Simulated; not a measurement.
Fm+, 99 electrons, occupied as [Rn] 5f12 7s1. Calculated with a radial shooting solver on a logarithmic mesh with Libxc functionals: non-relativistic Kohn-Sham, PBE, spin-unpolarised, spherical densities, point nucleus; relativity is left out, which matters for an element this heavy.

Local quantities along the radius. ELF = 1/(1 + alpha^2) is the electron localisation function; alpha = (tau - tau_W)/tau_unif compares the Pauli kinetic energy density with that of the uniform gas.

| r (bohr) | ELF | alpha |
|---|---|---|
| 0.001317 | 0.999 | 0.02919 |
| 0.001558 | 0.999 | 0.03115 |
| 0.001828 | 0.999 | 0.03351 |
| 0.002146 | 0.999 | 0.03651 |
| 0.002518 | 0.998 | 0.04038 |
| 0.002955 | 0.998 | 0.04545 |
| 0.003496 | 0.997 | 0.05262 |
| 0.004102 | 0.996 | 0.06202 |
| 0.004814 | 0.994 | 0.07520 |
| 0.005649 | 0.991 | 0.09419 |
| 0.006682 | 0.985 | 0.1241 |
| 0.007842 | 0.972 | 0.1684 |
| 0.009203 | 0.946 | 0.2383 |
| 0.0108 | 0.890 | 0.3509 |
| 0.01267 | 0.780 | 0.5307 |
| 0.01499 | 0.601 | 0.8140 |
| 0.01759 | 0.434 | 1.143 |
| 0.02065 | 0.344 | 1.381 |
| 0.02423 | 0.353 | 1.354 |
| 0.02866 | 0.458 | 1.087 |
| 0.03363 | 0.596 | 0.8240 |
| 0.03947 | 0.688 | 0.6742 |
| 0.04632 | 0.697 | 0.6589 |
| 0.05435 | 0.617 | 0.7880 |
| 0.0643 | 0.470 | 1.062 |
| 0.07545 | 0.390 | 1.251 |
| 0.08854 | 0.444 | 1.118 |
| 0.1039 | 0.583 | 0.8462 |
| 0.1229 | 0.665 | 0.7103 |
| 0.1442 | 0.597 | 0.8223 |
| 0.1693 | 0.414 | 1.189 |
| 0.1986 | 0.352 | 1.358 |
| 0.2331 | 0.509 | 0.9815 |
| 0.2757 | 0.691 | 0.6693 |
| 0.3236 | 0.705 | 0.6472 |
| 0.3797 | 0.512 | 0.9755 |
| 0.4456 | 0.260 | 1.687 |
| 0.5271 | 0.352 | 1.357 |
| 0.6186 | 0.632 | 0.7629 |
| 0.726 | 0.693 | 0.6657 |
| 0.8519 | 0.583 | 0.8449 |
| 0.9997 | 0.422 | 1.170 |
| 1.183 | 0.369 | 1.309 |
| 1.388 | 0.453 | 1.100 |
| 1.629 | 0.555 | 0.8954 |
| 1.911 | 0.562 | 0.8834 |
| 2.261 | 0.413 | 1.192 |
| 2.653 | 0.178 | 2.145 |
| 3.113 | 0.066 | 3.751 |
| 3.654 | 0.079 | 3.403 |
| 4.288 | 0.303 | 1.516 |
| 5.072 | 0.805 | 0.4925 |
| 5.952 | 0.972 | 0.1684 |
| 6.985 | 0.996 | 0.06055 |
| 8.197 | 0.999 | 0.02357 |
| 9.696 | 1.000 | 0.009886 |
| 11.38 | 1.000 | 0.005025 |

On this mesh the ELF has minima near r = 0.021, 0.075, 0.20, 0.45, 1.2, 3.1 bohr, which separate the shells, and maxima near 0.046 (0.70), 0.12 (0.66), 0.32 (0.70), 0.73 (0.69), 1.9 (0.56).

Time and hardware: the run behind this needed 0.24 s (wall time) on one thread of Intel Xeon Platinum 8259CL. The host was shared with other jobs, which can slow a run.
